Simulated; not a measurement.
Relaxation of FH₅O₄Zr (11 atoms, charge 0, multiplicity 1), to a largest force component of 0.03 eV/Å in at most 50 steps.

Computed with an electronic-structure code, RKS PBE-D4/def2-SVP.

```xyz
11
Properties=species:S:1:pos:R:3
Zr -0.194 -0.292 0.135
O -0.076 -0.022 2.157
H -0.718 -0.226 2.857
O 1.569 -0.571 -0.607
H 2.422 -0.439 -1.045
O -1.168 1.142 -0.716
H -1.507 1.956 -1.111
O -1.244 -1.897 -0.120
H -1.607 -2.693 -0.530
F 1.397 2.262 1.149
H 1.095 1.820 1.916
```

**Question.** Where does it end, and by what steps?

**Answer.** It did not converge within its limit. After 49 steps the energy has fallen by 1.087 eV; F10 moved furthest, 2.01 Å. Parted: F10–H11 (0.93 → 2.38 Å). Joined: Zr1–F10 (3.18 → 1.96 Å), O2–H11 (2.20 → 0.98 Å).

```csv
step,energy less start (eV),largest force component (eV/Å),accepted
0,0.0000,0.884,yes
2,-0.2720,0.511,yes
4,-0.3314,0.162,yes
6,-0.3968,0.285,yes
8,-0.4121,0.113,yes
10,-0.4159,0.091,yes
12,-0.4119,0.795,no
14,-0.4245,0.366,yes
16,-0.4767,0.649,yes
18,-0.5140,1.662,yes
20,-0.6557,1.173,yes
22,-0.7561,0.593,yes
24,-0.7708,0.364,yes
26,-0.7890,0.275,yes
28,-0.8244,0.716,yes
30,-0.8798,0.600,yes
32,-0.9258,0.880,yes
34,-0.9853,0.982,yes
36,-0.9770,0.842,no
38,-1.0517,0.257,yes
40,-1.0639,0.263,yes
42,-1.0715,0.183,yes
44,-1.0684,0.609,no
46,-1.0802,0.098,yes
48,-1.0847,0.094,yes
49,-1.0866,0.158,yes
```

```xyz
11
Properties=species:S:1:pos:R:3
Zr 0.405 -0.104 0.105
O -0.803 0.262 2.188
H -1.260 1.029 1.763
O 1.352 0.000 -1.580
H 1.925 0.028 -2.356
O -0.942 1.368 -0.097
H -1.151 1.895 -0.886
O -0.296 -1.922 0.151
H -0.939 -2.478 0.616
F 1.800 0.307 1.413
H -0.121 0.656 2.769
```

The run took 86 s on 4 threads of Arm Neoverse V1 (shared host), peak memory 0.19 GiB.
